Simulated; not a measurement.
Correlation energies from several functionals, in hartree. Species: Ga+ [Ar] 3d10 4s2; Rg [Rn] 5f14 6d10 7s1; Mg+ [Ne] 3s1. Method: non-relativistic Kohn-Sham, exchange-only LDA, spin-polarised, spherical densities, point nucleus; computed with a radial shooting solver on a logarithmic mesh with Libxc functionals. Every spin shell is full or empty, so the densities are truly spherical. Functionals are evaluated on that one density, not self-consistently.

PW92: Ga+ -2.7120; Rg -12.082; Mg+ -0.84045
VWN5: Ga+ -2.7247; Rg -12.129; Mg+ -0.84473
PZ: Ga+ -2.7081; Rg -12.099; Mg+ -0.83730
PBEsol: Ga+ -1.6393; Rg -8.1585; Mg+ -0.45050
LYP: Ga+ -1.4564; Rg -6.1961; Mg+ -0.42775
P86: Ga+ -1.6260; Rg -8.2068; Mg+ -0.42653
PW91: Ga+ -1.5532; Rg -7.8438; Mg+ -0.41965
AM05: Ga+ -2.4983; Rg -11.465; Mg+ -0.75705
OP (B88): Ga+ -1.4027; Rg -6.1156; Mg+ -0.41713
TPSS: Ga+ -1.4332; Rg -7.3376; Mg+ -0.38234
revTPSS: Ga+ -1.4563; Rg -7.3881; Mg+ -0.39276
SCAN: Ga+ -1.4496; Rg -7.4009; Mg+ -0.37900
r2SCAN: Ga+ -1.4592; Rg -7.3993; Mg+ -0.38204
B95: Ga+ -1.7196; Rg -9.1853; Mg+ -0.44068
Tao-Mo: Ga+ -1.3643; Rg -7.2164; Mg+ -0.34305

Cost: 3 timed runs behind this took 0.16 to 0.52 s of wall time each, on one thread (processor not recorded).
